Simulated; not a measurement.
Geometry (Å), basis aug-cc-pVDZ:
```xyz
5

F      0.09702    -0.21372    -0.65925
F      1.90223    -0.51285     0.82747
H      1.11829    -0.37846     0.19861
F     -2.00182     0.73224    -0.15074
H     -1.09513     0.32744    -0.35599
```

Output of a run of the program:

```
Functional definition: HF
integrals: 0.08 GiB planned
793 factors; integrals over basis functions are off by at most 1.1e-3 eV
mean field: 0.20 GiB planned
mean field evaluation 1: about -8152.0769 eV, gradient 1.5e1 eV
mean field evaluation 2: about -8152.0778 eV, gradient 1.5e1 eV
mean field evaluation 4: about -8152.5759 eV, gradient 1.8e0 eV
mean field evaluation 8: about -8152.5821 eV, gradient 7.4e-5 eV
mean field evaluation 16: about -8152.5815 eV, gradient 4.2e-1 eV
mean field -8152.58206074 eV, -299.6018647135 hartree, gradient 1.0e-6 eV, S^2 0.000000; 0 other end points of the search recorded, 0 dependent functions left out
3 core orbitals not correlated
reference -8152.58206074 eV, -299.6018647135 hartree; 12, 12 occupied and 72, 72 virtual orbitals, 793 factors
densities: 0.40 GiB planned
second order -18.79778584 eV of doubles, -0.00000000 eV of singles
coupled cluster: 0.29 GiB planned
cycle   1  -18.43021364 eV  change    3.7e-1 eV  update   1.1e-1
cycle   2  -18.81223981 eV  change   -3.8e-1 eV  update   2.9e-2
cycle   3  -18.90357239 eV  change   -9.1e-2 eV  update   1.4e-2
cycle   4  -18.89549380 eV  change    8.1e-3 eV  update   2.4e-3
cycle   5  -18.89145377 eV  change    4.0e-3 eV  update   9.9e-4
cycle   6  -18.89159371 eV  change   -1.4e-4 eV  update   2.7e-4
cycle   7  -18.89170827 eV  change   -1.1e-4 eV  update   1.0e-4
cycle   8  -18.89164881 eV  change    5.9e-5 eV  update   2.9e-5
cycle   9  -18.89163148 eV  change    1.7e-5 eV  update   1.1e-5
perturbative correction -0.43078401 eV, -0.0158310204 hartree
the calculation of the forces begins
Total energy: -8171.90447622 eV, -300.3119503854 hartree
Atom 0 at     0.097023    -0.213720    -0.659245 Å, force     0.015301    -0.033705    -0.103966 eV/Å
Atom 1 at     1.902227    -0.512847     0.827471 Å, force    -0.070026     0.009262    -0.066427 eV/Å
Atom 2 at     1.118290    -0.378462     0.198612 Å, force     0.167193    -0.025839     0.144674 eV/Å
Atom 3 at    -2.001824     0.732236    -0.150740 Å, force     0.083902    -0.039829    -0.027858 eV/Å
Atom 4 at    -1.095128     0.327443    -0.355988 Å, force    -0.196371     0.090110     0.053578 eV/Å
Dipole moment:     0.003330    -0.007335    -0.022625 e Å
```

**Question.** Write an input that produces this run.

**Answer.** This is not unique; one that fits is 
Input:
```yaml
crystal:
  periodic: [false, false, false]
  atoms:
    - {symbol: F, position_ang: [0.09702274, -0.21372001, -0.65924507]}
    - {symbol: F, position_ang: [1.90222738, -0.51284677, 0.82747112]}
    - {symbol: H, position_ang: [1.11828981, -0.37846213, 0.19861246]}
    - {symbol: F, position_ang: [-2.00182361, 0.73223562, -0.15073984]}
    - {symbol: H, position_ang: [-1.09512840, 0.32744259, -0.35598838]}
basis:
  gaussian:
    orbitals: aug-cc-pVDZ
total_charge: -1
magnetization: {spin_polarized: false}
correlation: {method: ccsd_t, electrons: outside_noble_gas}
output: {forces: true}
```
